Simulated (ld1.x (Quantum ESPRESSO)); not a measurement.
Logarithmic derivatives: plutonium, TM

| Property | Result |
| --- | --- |
| Element | Pu |
| Generator | ld1.x (Quantum ESPRESSO) 7.5 |
| Type | norm-conserving Troullier–Martins (Kleinman–Bylander form) |
| Functional | PBE |
| Relativity | scalar-relativistic |
| Frozen core | [Xe] 4f14 5d10 |
| Valence charge | 16 |
| Reference configuration | 5f6 6s2 6p6 6d0 7s1.5 7p0.5 |
| Partial waves | 6s (bound): rc 1.60 bohr; 6p (bound): rc 1.55 bohr; 5f (bound): rc 1.15 bohr; 6d (bound, empty): rc 2.55 bohr |
| Local potential | the d channel |
| Core correction | none |

Occupied shells without a wave of their own: 7p, 7s. They enter only through the test configuration that unscreens the potential.

The phase is arctan(r·u′/u) with u = r·R(r), unwrapped; energies in Ry, scanned from -6 to 5 Ry. A pole is an energy at which the radial function vanishes at the test radius. The pseudo phase is shifted by a multiple of π to meet the all-electron one at the reference energy, and phase errors are pseudo minus all-electron; the curves can meet again beyond the range given. Levels narrower than the energy grid can be missing from the lists of poles.

Problem. For each channel, where are the poles, and over which energies does the pseudopotential scatter like the atom?

Solution.

```csv
channel,radius (bohr),reference energy (Ry),"poles, all-electron","poles, pseudo",unbroken range about the reference energy with phases within 0.05 rad,phase error 1 Ry above the reference energy (rad)
s,2.75,-3.66,"-3.55, 3.60","-3.55, 1.66",below -0.7,-0.001
p,2.75,-1.70,-1.29,"-1.29, 4.80",below 1.1,-0.002
d,2.75,-0.14,1.39,1.36,below 3.3,-0.003
f,2.75,-0.20,"-0.04, 4.93",-0.04,below 1.3,+0.019
```

The potential misses its own reference levels by up to 0.4 eV.

Phases in the s channel:

```
E (Ry)  all-electron  pseudo
 -6.00         1.397   1.397
 -5.74         1.391   1.391
 -5.48         1.384   1.384
 -5.22         1.375   1.375
 -4.96         1.363   1.363
 -4.70         1.348   1.348
 -4.44         1.324   1.324
 -4.18         1.278   1.278
 -3.92         1.107   1.106
 -3.66        -1.360  -1.360
 -3.40        -1.661  -1.661
 -3.14        -1.722  -1.722
 -2.88        -1.754  -1.755
 -2.62        -1.779  -1.780
 -2.36        -1.802  -1.804
 -2.10        -1.825  -1.828
 -1.84        -1.851  -1.856
 -1.58        -1.882  -1.889
 -1.32        -1.920  -1.932
 -1.06        -1.969  -1.990
 -0.80        -2.035  -2.075
 -0.54        -2.132  -2.211
 -0.28        -2.284  -2.460
 -0.02        -2.538  -2.950
  0.24        -2.967  -3.648
  0.50        -3.516  -4.130
  0.76        -3.945  -4.378
  1.02        -4.199  -4.519
  1.28        -4.350  -4.612
  1.54        -4.447  -4.683
  1.80        -4.514  -4.746
  2.06        -4.563  -4.811
  2.32        -4.601  -4.889
  2.58        -4.631  -5.007
  2.84        -4.656  -5.238
  3.10        -4.678  -5.873
  3.36        -4.697  -6.925
  3.62        -4.714  -7.375
  3.88        -4.730  -7.549
  4.14        -4.745  -7.639
  4.40        -4.760  -7.695
  4.66        -4.775  -7.734
  4.92        -4.790  -7.763
```

Cost: the calculation behind this took 2.9 s on one thread (processor not recorded).
